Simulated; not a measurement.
Reaction (cleavage of the Si–As bond): `[AsH2][SiH]1CO1` + `SS` → `SS[SiH]1CO1` + `[AsH3]`

Isolated molecules relaxed with PBE0-D4/def2-TZVP; ΔE leaves out vibrations. CCSD(T)/CBS adds triple-zeta CCSD(T) − MP2 to the extrapolated MP2 energy (def2 sets, frozen cores). This one scheme is used for every species. Functionals use def2-TZVPP. B3LYP here is the variant with VWN-RPA as its local correlation; programs differ in this. For As outer-core shells are correlated without core-valence functions, which leaves a few kJ/mol of doubt a bond. Scalar relativity is left out up to krypton. One conformer a species, not always the lowest.

```
             level  ΔE (kcal/mol)  difference from CCSD(T)/CBS
            PBE-D4           -7.6                          0.9
         r2SCAN-D4           -8.7                         -0.2
           ωB97X-V           -8.6                         -0.1
               PBE           -6.7                          1.8
              PBE0           -7.0                          1.5
             B3LYP           -7.4                          1.1
    MP2/def2-TZVPP           -9.2                         -0.7
   CCSD/def2-TZVPP           -8.3                          0.2
SCS-MP2/def2-QZVPP           -9.1                         -0.6
     MP2/CBS(def2)           -9.1                         -0.6
       CCSD(T)/CBS           -8.5                            0
```

Largest T1 diagnostic among the species: 0.014.

The D4 term adds −1.4 kcal/mol with B3LYP and −0.8 kcal/mol with PBE0; it sums over pairs of atoms, weighted by their polarisabilities, and B3LYP, whose exchange is more repulsive, gets the larger term.

CCSD(T)/CBS has its own doubt, a few kJ/mol and more with outer-core shells, so smaller differences from it don't rank the levels.

Wall-clock times of runs on species here (4 to 9 atoms): PBE-D4/def2-TZVPP single point (4 runs), 0.35 to 3.1 s each on 2 to 4 threads; wB97X-V/def2-TZVPP single point (4 runs), 0.8 to 10 s each on 2 to 4 threads; MP2/def2-QZVPP single point (2 runs), 18 to 24 s each on 4 threads; CCSD(T)/def2-QZVPP single point (2 runs), 21 s to 2.5 min each on 2 threads. They ran on Arm Neoverse V2 or Intel Xeon Platinum 8259CL (where recorded). Some hosts were shared, and the program was a development build.
